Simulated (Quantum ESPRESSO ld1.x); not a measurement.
The run below uses ld1.x (Quantum ESPRESSO 7.5).

```
 &input
    atom='Rn',
    iswitch=1,
    rel=1,
    dft='REVPBE',
    config='[Xe] 4f14 5d3 6s0 6p0',
    verbosity='high',
    prefix='ld1',
    max_out_wfc=37,
    file_charge='ld1.rho',
 /
```

Output (excerpt):

```
     Program LD1 v.7.5 starts

     --------------------------- All-electron run ----------------------------

     scalar relativistic calculation

     atomic number is 86.00
     dft =REVPBE   lsd =0 sic =0 latt =0  beta=0.20 tr2=1.0E-14
     Exchange-correlation= REVPBE
                           (   1   4   4   4   0   0   0)
     mesh =2133 r(mesh) =  99.64887 a.u. xmin = -8.00 dx = 0.00800
     1 Ry =  13.60569312 eV, c = 137.03599908

     n l     nl                  e(Ry)          e(Ha)          e(eV)
     1 0     1S 1( 2.00)   -7272.948812162   -3636.474406081 -98953.5096375
     2 0     2S 1( 2.00)   -1342.256480561    -671.128240281 -18262.3297669
     2 1     2P 1( 6.00)   -1140.920909484    -570.460454742 -15523.0197720
     3 0     3S 1( 2.00)    -345.375584288    -172.687792144  -4699.0742120
     3 1     3P 1( 6.00)    -288.463485592    -144.231742796  -3924.7456622
     4 0     4S 1( 2.00)     -98.415461164     -49.207730582  -1339.0105632
     4 1     4P 1( 6.00)     -79.750657804     -39.875328902  -1085.0629764
     3 2     3D 1(10.00)    -234.148706826    -117.074353413  -3185.7554502
     5 0     5S 1( 2.00)     -34.900645440     -17.450322720   -474.8474716
     5 1     5P 1( 6.00)     -29.047734156     -14.523867078   -395.2145569
     4 2     4D 1(10.00)     -59.306248451     -29.653124225   -806.9026167
     4 3     4F 1(14.00)     -37.017160288     -18.508580144   -503.6441232
     5 2     5D 1( 3.00)     -22.270527386     -11.135263693   -303.0059613
     6 0     6S 1( 0.00)     -17.314409700      -8.657204850   -235.5745450
     6 1     6P 1( 0.00)     -15.088131563      -7.544065781   -205.2844878

     final scf error:  6.3E-15 reached in  31 iterations

     Etot =  -46969.601979 Ry,  -23484.800990 Ha, -639053.990638 eV

     Ekin =   53930.653842 Ry,   26965.326921 Ha,  733763.926095 eV
     Encl = -116366.783048 Ry,  -58183.391524 Ha,-1583250.739867 eV
     Eh   =   16284.661929 Ry,    8142.330965 Ha,  221564.112822 eV
     Exc  =    -818.134702 Ry,    -409.067351 Ha,  -11131.289688 eV
```

Run on one thread of a shared host, so times are rough (Intel(R) Xeon(R) Processor @ 2.60GHz): 0.73 s of CPU time, 0.77 s wall, 31 iterations on 2133 mesh points.
